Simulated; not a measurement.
One start relaxed at several levels (unnamed code in def2-TZVP with def2 ECPs; PBE unrestricted, r2SCAN unrestricted, B3LYP (VWN5) unrestricted, PBE0 unrestricted): HfF4, multiplicity 1.

```xyz
5

Hf     0.0112    -0.0352    -0.0058
F      1.2071     0.8563    -1.0988
F      0.8985    -1.0936     1.1015
F     -1.2213    -0.9345    -1.0034
F     -0.8955     1.2070     1.0065
```
Charge 0, spin multiplicity 1.

Bonds are judged by distance (1.2 times the sum of covalent radii, 1.32 for bridging hydrogen, 1.5 where pieces are held stiffly; atoms across a flat four-ring of two O, N, S or halogen bridges, and doubly bridged s-block atoms, are not joined).

```json
[
 {"level": "PBE", "first stationary point": "minimum", "lowering from it (kcal/mol)": "0.0", "final structure": "same bonds, tetrahedral", "point group": "Td", "F–Hf bonds (Å)": "1.912", "lowest mode (cm⁻¹)": "159", "rough cost (core-s, shared machine)": "100"},
 {"level": "r2SCAN", "first stationary point": "minimum", "lowering from it (kcal/mol)": "0.0", "final structure": "same bonds, tetrahedral", "point group": "Td", "F–Hf bonds (Å)": "1.902", "lowest mode (cm⁻¹)": "161", "rough cost (core-s, shared machine)": "200"},
 {"level": "B3LYP (VWN5)", "first stationary point": "minimum", "lowering from it (kcal/mol)": "0.0", "final structure": "same bonds, tetrahedral", "point group": "Td", "F–Hf bonds (Å)": "1.909", "lowest mode (cm⁻¹)": "164", "rough cost (core-s, shared machine)": "200"},
 {"level": "PBE0", "first stationary point": "minimum", "lowering from it (kcal/mol)": "0.0", "final structure": "same bonds, tetrahedral", "point group": "Td", "F–Hf bonds (Å)": "1.897", "lowest mode (cm⁻¹)": "165", "rough cost (core-s, shared machine)": "200"}
]
```

No other multiplicity that converged ends lower. At the end point <S²> = 0.00. Spin–orbit coupling is left out, which matters for heavy atoms.
